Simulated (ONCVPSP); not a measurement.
**Logarithmic derivatives: Ti (Z = 22), ONCV**

* Element: Ti
* Generator: ONCVPSP 4.0.1
* Type: optimised norm-conserving Vanderbilt (ONCV)
* Functional: PBEsol
* Relativity: scalar-relativistic
* Frozen core: [Ar]
* Valence charge: 4
* Reference configuration: 3d2.5 4s1.5
* Partial waves: 4s: rc 2.30 bohr, ncon 4, nbas 8, qcut 3.3 1/bohr, 1 projector; p scattering state at 0.05 Ha: rc 2.25 bohr, ncon 4, nbas 7, qcut 3.1 1/bohr, 2 projectors, debl 3.2 Ha; 3d: rc 1.20 bohr, ncon 4, nbas 7, qcut 9.5 1/bohr, 2 projectors, debl 2.1 Ha
* Local potential: polynomial inside 1.20 bohr (lpopt 5, dvloc0 1 Ha)
* Core correction: Teter function fitted to the true core (icmod 2), fcfact 0.2

The phase is arctan(r·R′/R) of the radial function R(r), unwrapped; energies in Ha, scanned from -2 to 5 Ha. A pole is an energy at which the radial function vanishes at the test radius. The pseudo phase is shifted by a multiple of π to meet the all-electron one at the reference energy, and phase errors are pseudo minus all-electron; the curves can meet again beyond the range given. Levels narrower than the energy grid can be missing from the lists of poles.

For each channel, where are the poles, and over which energies does the pseudopotential scatter like the atom?

```
channel  radius (bohr)  reference energy (Ha)  poles, all-electron  poles, pseudo  unbroken range about the reference energy with phases within 0.05 rad  phase error 1 Ha above the reference energy (rad)
      s           2.33                  -0.15                 1.91     1.28, 4.40                                                            -1.7 to 0.7                                             -0.060
      p           2.28                   0.05          -1.27, 2.61     2.29, 3.14                                                            -0.6 to 0.3                                             -0.081
      d           1.22                  -0.11                 2.16           2.16                                                        the whole range                                             +0.000
```

Note: ghosts flagged at negative energy: s at -77.9 eV; GHOST(+) flagged for p at 85.0 eV. A true bound ghost makes a file unfit for plane-wave use.

Phases in the d channel:

```tsv
E (Ha)	all-electron	pseudo
-1.98	0.706	0.706
-1.80	0.618	0.618
-1.62	0.511	0.511
-1.44	0.382	0.382
-1.26	0.228	0.228
-1.08	0.049	0.050
-0.90	-0.147	-0.147
-0.72	-0.348	-0.348
-0.54	-0.539	-0.539
-0.36	-0.709	-0.709
-0.18	-0.855	-0.855
0.00	-0.976	-0.976
0.18	-1.076	-1.076
0.36	-1.160	-1.160
0.54	-1.229	-1.229
0.72	-1.289	-1.289
0.90	-1.339	-1.339
1.08	-1.384	-1.384
1.26	-1.423	-1.423
1.44	-1.458	-1.458
1.62	-1.489	-1.489
1.80	-1.518	-1.518
1.98	-1.545	-1.545
2.16	-1.570	-1.570
2.34	-1.594	-1.594
2.52	-1.618	-1.618
2.70	-1.640	-1.640
2.88	-1.663	-1.663
3.06	-1.685	-1.685
3.24	-1.708	-1.708
3.42	-1.731	-1.731
3.60	-1.755	-1.755
3.78	-1.780	-1.780
3.96	-1.807	-1.807
4.14	-1.836	-1.836
4.32	-1.868	-1.867
4.50	-1.903	-1.902
4.68	-1.943	-1.941
4.86	-1.988	-1.985
```

The ONCVPSP run behind this took 3.7 s of wall time on one thread (processor not recorded).
